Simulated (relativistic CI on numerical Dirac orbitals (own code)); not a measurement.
## Electric-dipole lines of Ra LXXXVII

Calculated at this level of theory: Dirac-Coulomb-Breit CI, orbitals from a KLI potential per configuration, a model potential for QED, unscaled Slater integrals (own radial code, finite nucleus).

Configuration list: 1s², 1s2s, 1s2p, 1s3s, 1s3p, 1s3d, 1s4s, 1s4p, 1s4d, 1s4f, 1s5s, 1s5p, 1s5d, 1s5f, 1s5g, 1s6s, 1s6p, 1s6d, 2s². Levels of other configurations are missing.

```csv
λ vac (nm),Lower,Upper,A (s⁻¹),E lower (10³ cm⁻¹),E upper (10³ cm⁻¹)
0.01371,1s² ¹S0 [1],1s2p ¹P°1 [7],4.31e+16,0,729486
0.01427,1s² ¹S0 [1],1s2p ³P°1 [3],2.52e+16,0,700548
0.05312,1s2p ³P°1 [3],1s4d ³D2 [23],1.31e+15,700548,888794
0.06221,1s2p ³P°2 [6],1s4d ³D3 [26],1.19e+15,728993,889744
0.06786,1s2s ³S1 [2],1s3p ³P°2 [12],9.96e+14,699407,846780
0.06832,1s2p ³P°1 [3],1s3d ³D1 [14],1.22e+15,700548,846910
0.06835,1s2p ³P°1 [3],1s3d ³D2 [13],3.65e+15,700548,846852
0.06866,1s2p ³P°0 [5],1s3d ³D1 [14],2.43e+15,701273,846910
0.07200,1s2s ³S1 [2],1s3p ³P°1 [9],1.19e+15,699407,838297
0.08327,1s2p ³P°2 [6],1s3d ³D3 [16],3.65e+15,728993,849085
0.08359,1s2p ¹P°1 [7],1s3d ¹D2 [17],3.27e+15,729486,849122
0.16146,1s3p ³P°2 [12],1s5d ³D3 [40],1.98e+14,846780,908713
0.16165,1s3d ³D2 [13],1s5f ³F°3 [41],2.64e+14,846852,908714
0.16705,1s3d ³D3 [16],1s5f ³F°4 [45],2.61e+14,849085,908947
0.16714,1s3d ¹D2 [17],1s5f ¹F°3 [47],2.48e+14,849122,908951
0.19803,1s3p ³P°1 [9],1s4d ³D2 [23],3.05e+14,838297,888794
0.23275,1s3p ³P°2 [12],1s4d ³D3 [26],3.97e+14,846780,889744
0.23314,1s3d ³D2 [13],1s4f ³F°3 [27],7.74e+14,846852,889745
0.23340,1s3d ³D1 [14],1s4f ³F°2 [28],6.96e+14,846910,889755
0.23349,1s3p ¹P°1 [15],1s4d ¹D2 [29],3.58e+14,846933,889760
0.24323,1s3d ³D3 [16],1s4f ³F°4 [30],7.86e+14,849085,890197
0.24341,1s3d ¹D2 [17],1s4f ¹F°3 [31],7.48e+14,849122,890205
0.33800,1s2s ³S1 [2],1s2p ³P°2 [6],5.19e+13,699407,728993
0.43473,1s4p ³P°1 [19],1s5d ³D2 [37],5.36e+13,885224,908227
0.50123,1s4p ³P°2 [22],1s5d ³D3 [40],8.16e+13,888763,908713
0.50201,1s4d ³D2 [23],1s5f ³F°3 [41],1.40e+14,888794,908714
0.50250,1s4d ³D1 [24],1s5f ³F°2 [42],1.26e+14,888819,908719
0.50265,1s4p ¹P°1 [25],1s5d ¹D2 [43],7.38e+13,888828,908722
0.52075,1s4d ³D3 [26],1s5f ³F°4 [45],1.48e+14,889744,908947
0.52078,1s4f ³F°3 [27],1s5g ³G4 [44],2.40e+14,889745,908947
0.52098,1s4f ³F°2 [28],1s5g ³G3 [46],2.29e+14,889755,908950
0.52109,1s4d ¹D2 [29],1s5f ¹F°3 [47],1.41e+14,889760,908951
0.52948,1s4f ³F°4 [30],1s5g ³G5 [48],2.43e+14,890197,909084
0.52963,1s4f ¹F°3 [31],1s5g ¹G4 [49],2.37e+14,890205,909086
0.56820,1s4p ³P°2 [22],1s5s ³S1 [32],4.65e+13,888763,906362
0.92350,1s5p ³P°2 [36],1s6d ³D3 [58],2.40e+13,908210,919039
0.92591,1s5p ¹P°1 [39],1s6d ¹D2 [59],2.18e+13,908244,919044
1.1396,1s3s ³S1 [8],1s3p ³P°2 [12],8.37e+12,838004,846780
1.1689,1s3p ³P°1 [9],1s3d ³D2 [13],5.19e+12,838297,846852
2.7365,1s4s ³S1 [18],1s4p ³P°2 [22],2.06e+12,885108,888763
2.8011,1s4p ³P°1 [19],1s4d ³D2 [23],1.62e+12,885224,888794
5.4097,1s5s ³S1 [32],1s5p ³P°2 [36],6.77e+11,906362,908210
5.5317,1s5p ³P°1 [33],1s5d ³D2 [37],5.78e+11,906419,908227
9.4398,1s6s ³S1 [50],1s6p ³P°2 [54],2.71e+11,917689,918748
9.6473,1s6p ³P°1 [51],1s6d ³D2 [55],2.40e+11,917721,918758
```

Terms are leading LS components. Brackets give the number of a level in order of energy, since labels repeat. The list gives strong lines, with weight on those to low levels, without lines whose two gauges differ by over a factor of 2.5, among the lowest 59 of 60 levels, so that lines to higher ones, which can be the strongest, are missing. Levels whose partners in the same complex of configurations lie outside the list can be far off, and so can their lines. Rates are taken at the computed energies, electric ones in the length gauge.

At this charge energies of transitions that change n are usually good to better than 1 %, and those within a shell (Δn = 0) to a few per cent.

LS names give the leading component of a level, which can be under half, so a name can repeat, a term be missing and a line seem to break the LS rules.

Time and hardware: a run of the calculation behind this needed 2.4 s of wall time on one thread (processor not recorded).
